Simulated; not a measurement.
The nobelium ion No3+, 99 electrons, occupied as [Xe] 4f14 5d10 5f13 6s1 6p6 7p1 (not the ground configuration).

All-electron calculation, Dirac Kohn-Sham, BLYP, spin-unpolarised, spherical densities, point nucleus; open shells fill j = l - 1/2 first. Program: a radial shooting solver on a logarithmic mesh with Libxc functionals.

Energy parts (hartree):
part                       energy
total                 -36809.0711
kinetic                48534.1312
electron-nucleus      -98135.1600
Hartree                13376.2422
exchange-correlation    -584.2846

Orbitals (lengths in bohr, moments of r in powers of bohr; <r^-3> diverges for s and p1/2):
| orbital | occ. | eigenvalue (hartree) | <r^2> | <r^4> | <r^-3> |
|---|---|---|---|---|---|
| 1s1/2 | 2 | -5514.254 | 0.0001915 | 1.095e-07 | - |
| 2s1/2 | 2 | -1073.752 | 0.002774 | 0.00001404 | - |
| 2p1/2 | 2 | -1037.923 | 0.001864 | 7.766e-06 | - |
| 2p3/2 | 4 | -799.0010 | 0.003019 | 0.00001798 | 51770 |
| 3s1/2 | 2 | -280.4854 | 0.01808 | 0.0005000 | - |
| 3p1/2 | 2 | -264.3680 | 0.01608 | 0.0004165 | - |
| 3p3/2 | 4 | -207.8319 | 0.02210 | 0.0007649 | 13450 |
| 3d3/2 | 4 | -183.7251 | 0.01636 | 0.0004708 | 2418 |
| 3d5/2 | 6 | -173.0667 | 0.01792 | 0.0005551 | 1739 |
| 4s1/2 | 2 | -76.48150 | 0.08222 | 0.009674 | - |
| 4p1/2 | 2 | -69.03993 | 0.08104 | 0.009616 | - |
| 4p3/2 | 4 | -53.55523 | 0.1064 | 0.01642 | 3756 |
| 4d3/2 | 4 | -42.18281 | 0.1031 | 0.01623 | 648.2 |
| 4d5/2 | 6 | -39.47502 | 0.1107 | 0.01864 | 451.5 |
| 4f5/2 | 6 | -24.48610 | 0.09903 | 0.01690 | 118.2 |
| 4f7/2 | 8 | -23.72505 | 0.1025 | 0.01804 | 109.0 |
| 5s1/2 | 2 | -18.76107 | 0.3326 | 0.1544 | - |
| 5p1/2 | 2 | -15.66771 | 0.3535 | 0.1773 | - |
| 5p3/2 | 4 | -11.58288 | 0.4649 | 0.3072 | 983.3 |
| 5d3/2 | 4 | -7.15029 | 0.5554 | 0.4613 | 146.8 |
| 5d5/2 | 6 | -6.55115 | 0.6002 | 0.5401 | 100.0 |
| 6s1/2 | 1 | -3.69315 | 1.564 | 3.492 | - |
| 6p1/2 | 2 | -2.74132 | 1.902 | 5.307 | - |
| 6p3/2 | 4 | -2.05953 | 2.680 | 10.58 | 154.2 |
| 5f5/2 | 6 | -1.64064 | 1.140 | 2.511 | 15.18 |
| 5f7/2 | 7 | -1.54765 | 1.210 | 2.860 | 13.57 |
| 6d3/2 | 0 | -1.03891 | 5.031 | 39.93 | 13.06 |
| 7s1/2 | 0 | -1.02931 | 8.472 | 100.8 | - |
| 6d5/2 | 0 | -0.98683 | 5.508 | 47.61 | 8.640 |
| 7p1/2 | 1 | -0.80721 | 11.19 | 176.9 | - |
| 7p3/2 | 0 | -0.69511 | 14.55 | 295.0 | 27.56 |
| 6f5/2 | 0 | -0.39407 | 21.81 | 717.2 | 0.4472 |
| 6f7/2 | 0 | -0.39130 | 22.25 | 743.4 | 0.4351 |

The highest occupied level is 7p1/2 at -21.965 eV. The configuration is held as typed, so some empty levels lie below it. Summed over all electrons, <r^2> = 55.25 bohr^2, which gives a Langevin (diamagnetic) susceptibility term of -43.8 x 10^-6 cm^3/mol.

Timing: the calculation behind this took 0.42 s of wall time on one thread of Intel Xeon Platinum 8259CL. The host was shared with other jobs, which can slow a run.
